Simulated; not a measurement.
Reactions of `[SH][GaH][Cl]`.

Calculated with an electronic-structure code (gas phase, PBE0-D4/def2-TZVP geometries, no zero-point term in ΔE). CBS: MP2 limit from def2 TZ/QZ plus the TZ coupled-cluster correction, frozen cores. This one scheme is used for every species, atoms too. No spin–orbit coupling; open shells (•) take unrestricted orbitals. Elements past krypton have def2 core potentials. For Ga, Sn outer-core shells are correlated without core-valence functions, so the limit isn't a true one: a few kJ/mol of doubt a bond, and 10 to 20 or more in all where bonds break to atoms. Scalar relativity is left out up to krypton. One conformer a species, not always the lowest.

Q: Order these by ΔE at CCSD(T)/CBS, lowest first. (Estimate.)
A. `[SH][GaH][Cl]` → `[SH][Ga][Cl]`• + H•
B. `[SH][GaH][Cl]` + `CC[N](C)[SnH]([F])[Cl]` → `CC[N](C)[GaH][Cl]` + `[F][SnH]([SH])[Cl]`
C. `[SH][GaH][Cl]` + CH₃OH → `C[O][GaH][SH]` + HCl
D. `[SH][GaH][Cl]` + `F[C](F)F`• → `[SH][Ga][Cl]`• + `FC(F)F`
E. `[SH][GaH][Cl]` + SiH₄ → `[SiH3][GaH][SH]` + HCl

A: D (-29.3 kcal/mol), B (-2.0 kcal/mol), C (+14.7 kcal/mol), E (+23.8 kcal/mol), A (+85.2 kcal/mol).

Largest T1 diagnostic: 0.015, for `[SH][Ga][Cl]`•.

Wall times of runs on species here: PBE0-D4/def2-TZVP vibrational analysis (11 runs), 1.5 s to 2.6 min each. They ran on 2 to 4 threads of various AMD EPYC, Arm Neoverse and Intel Xeon processors (where recorded), plus one NVIDIA H100 GPU for one of the runs. Some shared hosts and GPUs; development build.
